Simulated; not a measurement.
Reactions of CH8GeO2Si, SMILES `[CH3][Ge]([OH])([OH])[SiH3]`.

Isolated molecules relaxed with PBE0-D4/def2-TZVP; ΔE leaves out vibrations. CCSD(T)/CBS is the MP2 limit (def2-TZVPP, def2-QZVPP) plus CCSD(T) − MP2 in def2-TZVPP, frozen cores. This one scheme is used for every species. Triplets are unrestricted, without spin–orbit coupling. For Ge outer-core shells are correlated without core-valence functions, which leaves a few kJ/mol of doubt a bond. Scalar relativity is left out up to krypton. One conformer a species, not always the lowest.

(1) Order these by ΔE at CCSD(T)/CBS, lowest first. (An estimate is asked.)
A. `[CH3][Ge]([OH])([OH])[SiH3]` + H₂ → `[OH][GeH]([OH])[SiH3]` + CH₄
B. `[CH3][Ge]([OH])([OH])[SiH3]` → `[CH2]` (triplet) + `[OH][GeH]([OH])[SiH3]`
C. `[CH3][Ge]([OH])([OH])[SiH3]` + `N=C(N)O` → `CNC(=N)O` + `[OH][GeH]([OH])[SiH3]`
D. `[CH3][Ge]([OH])([OH])[SiH3]` + `O[SiH](O)O` → `CO[SiH](O)O` + `[OH][GeH]([OH])[SiH3]`

Largest T1 diagnostic: 0.013, for `N=C(N)O`.

Answers

(1) A (-0.17 eV), C (+0.79 eV), D (+1.13 eV), B (+5.05 eV).

Wall times of runs on species here: PBE0-D4/def2-TZVP vibrational analysis (7 runs), 0.15 s to 2.6 min each. They ran on 2 to 4 threads of various AMD EPYC, Arm Neoverse and Intel Xeon processors (where recorded). Some shared hosts; development build.
